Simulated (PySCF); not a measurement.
H$_{2}$BN, triplet, at a GFN2-xTB geometry (a higher spin typed on purpose: for a closed-shell molecule this is an excited state). Base run: M062X/def2-SV(P) (PySCF).

Geometry (Å):
```xyz
4

B      0.6469    -0.1029     0.4531
N     -0.5572     0.0306    -0.1099
H      1.4690     0.0673    -0.4239
H     -0.8028     0.2334    -1.0721
```
Charge 0, spin multiplicity 3.
Orbitals are unrestricted.
All else is at PySCF's defaults.
Base energy -80.53918 Eh.

Variants of this job, named by their change:

| change | ΔE vs base (kcal/mol) | <S^2> | SCF cycles | dipole (D) |
|---|---|---|---|---|
| base | 0.000 | 2.003 | 12 | 1.84 |
| charge = 0; multiplicity = 5; reference = restricted open-shell | 136.7 | 6.000 | 11 | 4.26 |
| charge = 1; multiplicity = 4 | 265.0 | 3.756 | 11 | - |
| charge = 0; multiplicity = 5 | 134.7 | 6.007 | 12 | 4.25 |
| charge = 0; multiplicity = 7 | 371.8 | 12.003 | 13 | 1.28 |
| charge = -1; multiplicity = 2 | -45.71 | 0.757 | 12 | - |
| charge = 1; multiplicity = 2; reference = restricted open-shell | 202.1 | 0.750 | 10 | - |
| charge = 1; multiplicity = 2 | 200.4 | 0.771 | 12 | - |
| charge = 0; multiplicity = 1 | -38.65 | 0.000 | 10 | 1.21 |
| reference = restricted open-shell | 0.91 | 2.000 | 10 | 1.84 |
| charge = 2; multiplicity = 3 | 659.9 | 2.027 | 11 | - |

Open shells are given as the SCF converged; they aren't shown to be the lowest states, and a large step between rows can be another state.

All states are at the same geometry, so the differences are vertical. Another spin state of an ion may lie lower. Anions depend strongly on diffuse functions, and one that lies above the neutral species isn't bound at this level. A row whose <S^2> is well above S(S+1) is a mixture of spin states.
